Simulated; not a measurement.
A set of 12 reactions (isomerisation), with CCSD(T)/CBS values in kJ/mol:

```csv
reaction,ΔE
`NC1C=C1` → `C=CN=C`,-126.7
`COC[SiH2]O` → `OCCO[SiH3]`,10.9
`COCS[SiH3]` → `CSC(O)[SiH3]`,44.2
`O[SiH]1C=C1F` → `C#CO[SiH2]F`,-107.3
`C[S][GeH3]` → `S[CH2][GeH3]`,58.0
`FCC#CCF` → `F[C@@H]1C=C[C@H]1F`,-51.2
`C=C(N)[SiH2][SiH3]` → `N=CC[SiH2][SiH3]`,-9.7
`CC(=O)[SiH2]N` → `C[SiH2]C(N)=O`,-4.3
`SC=C=[Se]` → `S=C1C[Se]1`,-39.0
`C[Si](C)(F)Br` → `CC[SiH](F)Br`,66.9
`B/C(O)=C/C` → `CB(C)C=O`,-59.8
`[CH2]1[S][GeH2]1` → `S=[CH][GeH3]`,78.4
```

Isolated molecules relaxed with PBE0-D4/def2-TZVP; ΔE leaves out vibrations. CCSD(T)/CBS is the MP2 limit (def2-TZVPP, def2-QZVPP) plus CCSD(T) − MP2 in def2-TZVPP, frozen cores. DFT in def2-TZVPP. B3LYP here is the variant with VWN-RPA as its local correlation; programs differ in this. For Br, Ge, Se outer-core shells are correlated without core-valence functions, which leaves a few kJ/mol of doubt a bond. Scalar relativity is left out up to krypton. One conformer a species, not always the lowest.

(1) Give the mean, mean absolute and largest difference (level minus CCSD(T)/CBS, kJ/mol) for: PBE-D4, PBE0-D4, B3LYP-D4, B2PLYP, PBE, r2SCAN, MP2/def2-TZVPP, CCSD/def2-TZVPP, CCSD(T)/def2-TZVPP, HF/def2-QZVPP, SCS-MP2/def2-QZVPP, HF/CBS(def2), MP2/CBS(def2), CCSD/CBS(def2). (Best estimate.)

The largest T1 diagnostic in the set is 0.016, for `SC=C=[Se]` (customary mark 0.02).

CCSD(T)/CBS is a level of theory with its own doubt, and the functionals carry their triple-zeta basis error, so these figures describe this set and don't rank the functionals.

## Answers

(1) The calculation gave: 
```json
{"level": "PBE-D4", "mean": "2.1", "mean absolute": "8.4", "largest": "36.0"}
{"level": "PBE0-D4", "mean": "2.7", "mean absolute": "9.2", "largest": "30.9"}
{"level": "B3LYP-D4", "mean": "-0.1", "mean absolute": "6.0", "largest": "-15.0"}
{"level": "B2PLYP", "mean": "-0.7", "mean absolute": "5.2", "largest": "15.7"}
{"level": "PBE", "mean": "2.0", "mean absolute": "7.8", "largest": "35.1"}
{"level": "r2SCAN", "mean": "2.2", "mean absolute": "6.7", "largest": "21.9"}
{"level": "MP2/def2-TZVPP", "mean": "0.1", "mean absolute": "4.1", "largest": "-12.2"}
{"level": "CCSD/def2-TZVPP", "mean": "-1.8", "mean absolute": "4.0", "largest": "-7.9"}
{"level": "CCSD(T)/def2-TZVPP", "mean": "-1.8", "mean absolute": "2.8", "largest": "-8.0"}
{"level": "HF/def2-QZVPP", "mean": "-3.2", "mean absolute": "15.4", "largest": "-35.8"}
{"level": "SCS-MP2/def2-QZVPP", "mean": "-0.8", "mean absolute": "3.9", "largest": "-13.7"}
{"level": "HF/CBS(def2)", "mean": "-3.3", "mean absolute": "15.4", "largest": "-36.1"}
{"level": "MP2/CBS(def2)", "mean": "1.9", "mean absolute": "5.4", "largest": "15.2"}
{"level": "CCSD/CBS(def2)", "mean": "0.0", "mean absolute": "1.9", "largest": "-5.3"}
```

Wall times of runs on species here (6 to 14 atoms): PBE-D4/def2-TZVPP single point (24 runs), 1.7 to 14 s each on 2 to 4 threads; PBE0-D4/def2-TZVPP single point (24 runs), 1.9 to 11 s each on 2 to 4 threads; B3LYP-D4/def2-TZVPP single point (24 runs), 2.4 to 17 s each on 2 to 4 threads; PBE0-D4/def2-TZVP relaxation (24 runs), 13 s to 3.5 min each on 2 to 4 threads, plus one NVIDIA H100 GPU for 2 of the runs; PBE0-D4/def2-TZVP vibrational analysis (16 runs), 69 s to 4.7 min each on 2 to 4 threads; CCSD(T)/def2-TZVPP single point (24 runs), 8 s to 14 min each on 2 to 4 threads, plus one NVIDIA H100 GPU for 2 of the runs. They ran on various AMD EPYC, Arm Neoverse and Intel Xeon processors (where recorded). Some hosts and some GPUs were shared, so the times are rough. The program was a development build.
